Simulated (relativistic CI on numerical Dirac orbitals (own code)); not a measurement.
Electric-dipole lines of Ts XLI

These numbers are calculated, not measured: Dirac-Coulomb-Breit CI, orbitals from a KLI potential per configuration, model QED (radiative potential, 1s self-energy scaled to tabulated hydrogen-like ionisation energies up to Z = 110 and extrapolated), unscaled Slater integrals (own radial code, finite nucleus).

Configurations in the expansion (outside the closed core [Kr] 4d10 4f14): 5s2 5p6 5d9, 5s2 5p6 5d8 5f, 5s2 5p5 5d10, 5s2 5p6 5d8 6s, 5s2 5p6 5d8 5g, 5s2 5p5 5d9 5f, 5s 5p6 5d10, 5s2 5p6 5d7 5f 6s, 5s2 5p6 5d8 6p, 5s2 5p5 5d9 5g, 5s 5p6 5d9 5f, 5s2 5p6 5d7 6s 6p, 5s2 5p6 5d8 6d, 5s2 5p5 5d9 6s, 5s2 5p6 5d7 6s2, 5s2 5p6 5d6 5f 6s2, 5s2 5p6 5d6 5g 6s2, 5s2 5p5 5d7 5f 6s2. Double excitations out of closed p, d and f shells are left out; levels of such configurations are missing from the list, as are those of other unlisted configurations, and high levels can miss mixing partners.

```csv
λ vac (nm),Lower,Upper,A (s⁻¹),log gf,S velocity/length
3.1263,5s2 5p6 5d9 2D_5/2 [1],5s2 5p6 5d8 6p 2F°_7/2 [113],4.11e+12,0.68,0.80
3.1268,5s2 5p6 5d9 2D_5/2 [1],5s2 5p6 5d8 6p 2P°_3/2 [112],4.01e+12,0.37,0.80
3.1417,5s2 5p6 5d9 2D_3/2 [2],5s2 5p6 5d8 6p 2D°_3/2 [115],6.14e+12,0.56,0.79
3.1454,5s2 5p6 5d9 2D_5/2 [1],5s2 5p6 5d8 6p 2D°_5/2 [111],3.31e+12,0.47,0.79
3.9448,5s2 5p6 5d9 2D_5/2 [1],5s2 5p6 5d8 5f 2P°_3/2 [77],1.26e+13,1.07,0.70
3.9568,5s2 5p6 5d9 2D_5/2 [1],5s2 5p6 5d8 5f 2F°_7/2 [76],1.25e+13,1.37,0.71
3.9655,5s2 5p6 5d9 2D_3/2 [2],5s2 5p6 5d8 5f 2F°_5/2 [102],1.31e+13,1.27,0.71
3.9677,5s2 5p6 5d9 2D_5/2 [1],5s2 5p6 5d8 5f 2D°_5/2 [75],1.15e+13,1.21,0.65
4.0361,5s2 5p6 5d9 2D_3/2 [2],5s2 5p6 5d8 5f 2D°_3/2 [101],1.03e+13,1.00,0.64
4.3172,5s2 5p6 5d9 2D_3/2 [2],5s2 5p6 5d8 5f 2P°_1/2 [90],4.81e+12,0.43,0.63
4.5600,5s2 5p6 5d8 5f 2F°_5/2 [3],5s2 5p5 5d9 5f 4D_3/2 [179],2.21e+12,0.44,0.78
4.7546,5s2 5p6 5d8 5f 4H°_11/2 [9],5s2 5p6 5d8 5g 2H_11/2 [166],1.03e+12,0.62,0.83
4.7785,5s2 5p6 5d8 5f 4I°_15/2 [15],5s2 5p5 5d9 5f 4H_13/2 [183],2.13e+12,1.01,0.90
4.8188,5s2 5p6 5d8 5f 2H°_9/2 [12],5s2 5p6 5d8 5g 2I_11/2 [167],1.26e+12,0.72,0.96
4.8224,5s2 5p6 5d8 5f 4H°_11/2 [9],5s2 5p6 5d8 5g 2I_13/2 [161],9.10e+11,0.65,1.00
4.8642,5s2 5p6 5d8 5f 2I°_13/2 [6],5s2 5p6 5d8 5g 2K_15/2 [148],1.59e+12,0.96,1.05
4.8918,5s2 5p6 5d9 2D_5/2 [1],5s2 5p6 5d8 5f 2G°_7/2 [28],8.38e+11,0.38,0.66
4.9473,5s2 5p6 5d8 5f 2I°_13/2 [6],5s2 5p5 5d9 5f 2H_11/2 [138],1.26e+12,0.74,0.93
5.0040,5s2 5p6 5d8 5f 4H°_13/2 [19],5s2 5p6 5d8 5g 4I_15/2 [163],1.35e+12,0.91,0.98
5.0674,5s2 5p6 5d8 5f 4I°_15/2 [15],5s2 5p6 5d8 5g 4K_17/2 [149],1.53e+12,1.03,1.05
```

Terms are leading LS components. Brackets give the number of a level in order of energy, since labels repeat. The list gives strong lines, with weight on those to low levels, among the lowest 200 of 3147 levels, so that lines to higher ones, which can be the strongest, are missing. Levels whose partners in the same complex of configurations lie outside the list can be far off, and so can their lines. Rates are taken at the computed energies, electric ones in the length gauge. A velocity-to-length ratio far from 1 marks an uncertain rate.

At this charge energies of transitions that change n are usually good to better than 1 %, and those within a shell (Δn = 0) to a few per cent.

LS names give the leading component of a level, which can be under half, so a name can repeat, a term be missing and a line seem to break the LS rules.

Timing: the calculation behind this took 4.3 s (wall time) on one thread of Arm Neoverse N1. The host was shared, so the time is rough.
